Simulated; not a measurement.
A made-up structure of CH₃OSSi (charge -1), closed shell:

```tsv
atom	x (Å)	y (Å)	z (Å)
O1	0.3926	-0.2885	1.6372
C2	-0.3753	-1.1043	-0.1623
Si3	0.3524	0.6480	0.1359
S4	-2.0072	-0.9470	-0.6601
H5	0.3237	1.4937	-1.0955
H6	1.7940	0.6326	0.5787
H7	-0.3825	1.3955	1.2005
```

It is relaxed with PBE-D4/def2-SVPD and then PBE0-D4/def2-TZVPD. Atoms count as bonded within 1.22 times the sum of their covalent radii (H–H: 0.88 Å). The end point is not checked to be a true minimum.

Q: Does its bonding change? (Judge from chemistry; the calculation decides.)

A: Computed: Yes. Formed: O1–C2; broken: O1–Si3.

Where it ends: The first stage lowers the energy by 5.65 eV in 15 steps. It ends as CH₃OSSi ([O][C]([SiH3])[S]), total charge -1:
```
7
angstrom
O -0.3634 -1.2386 1.5642
C -0.5535 -0.7300 0.4596
Si 0.4079 0.9022 0.1397
S -1.5496 -1.2704 -0.8175
H 0.2295 1.5523 -1.1925
H 1.8823 0.6823 0.3123
H 0.0445 1.9321 1.1687
```

Labels in which every atom is bracketed show which atoms are joined, not bond orders.

For scale, one of the runs: PBE0-D4/def2-TZVPD relaxation, 193 basis functions, launched by `dft run in.yaml --threads 2 --pin off --events-out ev --progress --plain --max-ram 4352MiB`. Hardware: 2 CPU threads of an Arm Neoverse V2, shared host. Wall time about 34 s.
